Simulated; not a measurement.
Values are calculated unless marked as measured or tabulated.
Effect of the nuclear size on the dubnium ion Db+, [Rn] 5f14 6d2 7s2. Level of theory: Dirac Kohn-Sham, relativistic LDA (MacDonald-Vosko exchange, VWN5 correlation), spin-unpolarised, spherical densities, finite nucleus; open shells fill j = l - 1/2 first; Fermi nuclear charge, rms radius 5.96 fm (a radial shooting solver on a logarithmic mesh with Libxc functionals). The rms radius is varied about that value; shifts are against it.

rms radius (fm),total energy shift (eV),density at nucleus (e/bohr^3),1s1/2 shift (meV),2s1/2 shift (meV),6s1/2 shift (meV),6p1/2 shift (meV),7s1/2 shift (meV),6d3/2 shift (meV),7p1/2 (empty) shift (meV)
5.0719,-361,2.085e+07,-132000,-25900,-100,-4.22,-9.38,6.06,1.74
5.6977,-108,1.904e+07,-39600,-7730,-30.0,-1.27,-2.80,1.81,0.520
5.9599,0,1.839e+07,0.000,0.000,0.000,0.000,0.000,0.000,0.000
6.4605,209,1.726e+07,76700,15000,58.1,2.49,5.42,-3.51,-1.00
6.9194,404,1.636e+07,148000,28900,112,4.84,10.5,-6.78,-1.94

Slopes of the eigenvalues against <r^2> in GHz/fm^2, as finite differences over the two radii next to the reference (eigenvalue slopes, not the field-shift constants of lines): 1s1/2 3030000, 2s1/2 592000, 6s1/2 2300, 6p1/2 98.0, 7s1/2 214, 6d3/2 -139, 7p1/2 (empty) -39.8.

Cost: 5 timed runs behind this took 0.21 to 0.22 s of wall time each (median 0.21 s), on one thread (processor not recorded).
